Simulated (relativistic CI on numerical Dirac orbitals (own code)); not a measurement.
Radial Dirac CI calculation of Tl XXXVII.

Command:

```sh
python run_levels.py task.json out
```

Input:

```
atom Tl  Z=81  charge=36  electrons=45
nucleus A=205  rms_radius_fm=5.4759
hamiltonian dirac-coulomb  breit=on  qed=on  c_scale=10
orbitals kli  potential=per-configuration
slater_scale 1
correlation none
mixing on
grid step=0.0125 r_max=6
scf mixing=0.4 start=thomas-fermi max_iterations=150 tolerance=2e-08 node_fill=0.05
configurations
  [Kr] 4d9
  [Kr] 4d8 4f
end
```

Output:

```
SCF 1: [Kr] 4d9
 iter      energy (Ha)   residual   last orbital (Ha)
    1    -18132.576141   5.13e+00    -50.79165
    2    -18221.606200   2.46e+00    -56.75579
    3    -18244.083958   1.30e-01    -62.40386
    4    -18244.148516   6.86e-02    -62.56682
    5    -18244.170954   4.42e-03    -62.30164
    6    -18244.171205   1.01e-04    -62.28109
    7    -18244.171218   2.08e-05    -62.28078
    8    -18244.171222   2.07e-06    -62.28084
    9    -18244.171222   3.74e-07    -62.28084
   10    -18244.171222   6.78e-09    -62.28083
SCF 2: [Kr] 4d8 4f
 iter      energy (Ha)   residual   last orbital (Ha)
    1    -18119.972006   5.14e+00    -43.02915
    2    -18212.122208   2.45e+00    -47.72859
    3    -18235.472637   1.29e-01    -53.57924
    4    -18235.546636   6.11e-02    -53.95421
    5    -18235.565428   3.84e-03    -53.68963
    6    -18235.565837   2.35e-04    -53.69975
    7    -18235.565882   9.04e-05    -53.69944
    8    -18235.565887   2.96e-06    -53.70004
    9    -18235.565887   5.44e-07    -53.70006
   10    -18235.565887   1.32e-08    -53.70006
orbital energies (Ha): 3p3/2 -158.7880  3d3/2 -143.3695  3d5/2 -143.3337  4s -72.7580  4p1/2 -69.0386  4p3/2 -68.9992  4d3/2 -62.2909  4d5/2 -62.2808
configuration averages (Ha): Dirac-Coulomb, Breit, QED
  4d9                         -18244.171222    0.211915    7.053207
  4d8 4f                      -18235.565887    0.211557    7.052445
levels: no., configuration, term, J, E (cm-1), weight
   1 4d9                    2D   5/2              0.0  1.00
   2 4d9                    2D   3/2           2211.8  1.00
   3 4d8 4f                 4F*  9/2        1764442.2  1.00
   4 4d8 4f                 4F*  7/2        1764580.5  1.00
   5 4d8 4f                 4F*  5/2        1764753.2  1.00
   6 4d8 4f                 4F*  3/2        1764913.4  1.00
   7 4d8 4f                 4D*  7/2        1786805.1  1.00
   8 4d8 4f                 4D*  5/2        1787123.5  0.99
   9 4d8 4f                 4D*  3/2        1787424.9  1.00
  10 4d8 4f                 4D*  1/2        1787638.1  1.00
  11 4d8 4f                 4P*  5/2        1806936.3  1.00
  12 4d8 4f                 4P*  3/2        1807109.3  0.99
  13 4d8 4f                 4P*  1/2        1807330.5  0.99
  14 4d8 4f                 4I*  15/2       1810033.1  1.00
lowest total energy -18236.910131 Ha
end: converged
```

Against the reference input this run has: end of the grid at 6.0 bohr, speed of light × 10, start potential thomas-fermi. The reference run ends at -19509.081723 Ha with Breit and QED terms. With a changed speed of light or nuclear radius the levels are not those of the real ion, and the QED model is not rescaled.
